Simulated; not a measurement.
System: H3GeSeO, charge 0, doublet. H3GeSeO (SMILES [O][Se][GeH3], doublet).
B3LYP-D3(BJ)/def2-TZVP minimum from the program:
```
Ge
H 1 1.5334
H 1 1.5334 2 111.41
H 1 1.5379 2 111.36 3 -124.99
Se 1 2.4365 2 107.44 3 117.42
O 5 1.6813 1 100.47 2 -59.99
```
Charge 0, spin multiplicity 2.

Quantity: atomisation energy (electronic, to ground-state atoms), in kcal/mol. Radicals and triplets start from unrestricted determinants; spin-orbit coupling is neglected. Correlated methods leave the cores frozen (noble-gas shells, and filled d and f shells in the p block). No relativity. CBS(X,Y): correlation extrapolated as X^-3, Hartree-Fock from the larger set. A bracket is a step between two methods taken in the basis named. Double hybrids freeze cores in their MP2 part. For partners of very few electrons the exact lower level stands in for a higher one. The T1 diagnostic of H3GeOSe ([O][Se][GeH3], doublet) reaches 0.048 in the sets run.

CCSD(T)/CBS(cc-pVTZ,cc-pVQZ) + [CCSDT(Q) - CCSD(T)]/cc-pVDZ gives 357.8 kcal/mol.

Question: What does PBE/def2-TZVPD give here, and how do the other levels compare?

Answer: PBE gives 368.9 kcal/mol, 11.1 kcal/mol above it. Differences of the others: r2SCAN/def2-TZVPD 7.2; B3LYP/def2-TZVPD -3.4; PBE0/def2-TZVPD -4.9; wB97M-V/def2-TZVPD -4.3; B2PLYP/def2-TZVPD -7.8; CCSD(T)/CBS(cc-pVTZ,cc-pVQZ) -1.7 kcal/mol.
